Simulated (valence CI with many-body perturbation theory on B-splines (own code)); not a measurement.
**Energy levels of Ac LI**

Level of theory: relativistic CI+MBPT: three valence electrons over a frozen Dirac-Fock core [Kr], radial functions for each j: 7 s, 7 p, 8 d, 6 f, 4 g, 1 h, with the one-electron correlation potential Σ1, the two-electron term Σ2, the three-electron term Σ3, Breit, model QED; selected CI, second order for the rest, scaled by the run's own slope (own B-spline code, finite nucleus).

The last digits are not significant, and no measured levels were compared; by estimate large intervals hold to a few tenths of a per cent, small ones and those within an open d or f shell to about a per cent. The list stops below the first excitations out of the core.

Levels 1 to 19 of 19, with energies above the lowest level, (4d3/2^3) J=3/2. "Leading %" is the weight of the configuration and term that name the level; weights of strongly mixed levels are sums over their largest components and can fall short. In the jj column 3d3/2^4 stands for four electrons in 3d with j = 3/2. Lifetimes count E1, E2, E3, M1 and M2 decay at the calculated energies, and are blank where another channel may lead or the interval is too uncertain; long ones can be off by a factor of two.

| No. | Configuration | Term | J | E (cm⁻¹) | Leading % | Lifetime | Second component | g | Leading jj |
| --- | --- | --- | --- | --- | --- | --- | --- | --- | --- |
| 1 | 4d3 | 4F | 3/2 | 0 | 41 |  | 41 % 4d3 2D | 0.742 | 4d3/2^3 (99 %) |
| 2 | 4d3 | 4F | 5/2 | 363720 | 80 | 925 ns | 18 % 4d3 2D | 1.059 | 4d3/2^2 4d5/2 (99 %) |
| 3 | 4d3 | 4P | 3/2 | 386460 | 38 | 1.18 μs | 34 % 4d3 4F | 1.163 | 4d3/2^2 4d5/2 (99 %) |
| 4 | 4d3 | 2H | 9/2 | 407250 | 48 | 4770 s | 41 % 4d3 2G | 1.030 | 4d3/2^2 4d5/2 (100 %) |
| 5 | 4d3 | 2G | 7/2 | 407690 | 50 | 598 μs | 28 % 4d3 4F | 1.035 | 4d3/2^2 4d5/2 (98 %) |
| 6 | 4d3 | 4P | 1/2 | 409260 | 57 | 3.15 μs | 43 % 4d3 2P | 1.794 | 4d3/2^2 4d5/2 (100 %) |
| 7 | 4d3 | 2D | 5/2 | 504880 | 48 | 11.4 μs | 27 % 4d3 4P | 1.219 | 4d3/2^2 4d5/2 (98 %) |
| 8 | 4d3 | 4F | 7/2 | 763660 | 70 | 532 ns | 28 % 4d3 2G | 1.133 | 4d3/2 4d5/2^2 (99 %) |
| 9 | 4d3 | 4F | 9/2 | 785340 | 49 | 905 ns | 40 % 4d3 2H | 1.132 | 4d3/2 4d5/2^2 (99 %) |
| 10 | 4d3 | 4P | 3/2 | 802150 | 40 | 474 ns | 37 % 4d3 2D | 1.104 | 4d3/2 4d5/2^2 (100 %) |
| 11 | 4d3 | 2P | 1/2 | 814760 | 57 | 709 ns | 43 % 4d3 4P | 1.529 | 4d3/2 4d5/2^2 (100 %) |
| 12 | 4d3 | 4P | 5/2 | 816970 | 45 | 846 ns | 33 % 4d3 2D | 1.321 | 4d3/2 4d5/2^2 (98 %) |
| 13 | 4d3 | 2H | 11/2 | 824410 | 100 | 2.33 μs |  | 1.084 | 4d3/2 4d5/2^2 (100 %) |
| 14 | 4d3 | 2F | 5/2 | 857340 | 43 | 1.44 μs | 43 % 4d3 2D | 1.081 | 4d3/2 4d5/2^2 (99 %) |
| 15 | 4d3 | 2F | 7/2 | 858020 | 76 | 1.83 μs | 22 % 4d3 2G | 1.081 | 4d3/2 4d5/2^2 (99 %) |
| 16 | 4d3 | 2D | 3/2 | 940170 | 83 | 1.01 μs | 13 % 4d3 2P | 0.862 | 4d3/2 4d5/2^2 (98 %) |
| 17 | 4d3 | 2G | 9/2 | 1184700 | 48 | 464 ns | 40 % 4d3 4F | 1.171 | 4d5/2^3 (99 %) |
| 18 | 4d3 | 2P | 3/2 | 1236900 | 44 | 445 ns | 38 % 4d3 2D | 1.160 | 4d5/2^3 (98 %) |
| 19 | 4d3 | 2D | 5/2 | 1278400 | 58 | 386 ns | 21 % 4d3 2F | 1.173 | 4d5/2^3 (98 %) |

The ionisation energy to 4d2 3F_2 of the next ion comes out as 2834.2 eV (NIST: 2833 ± 4 eV (theoretical)). All 19 levels together are meant to be complete up to 1392500 cm⁻¹.

Run time: the run behind this needed 32 s (wall time) on one thread of Intel Xeon at 2.3 GHz. The host was shared with other jobs.
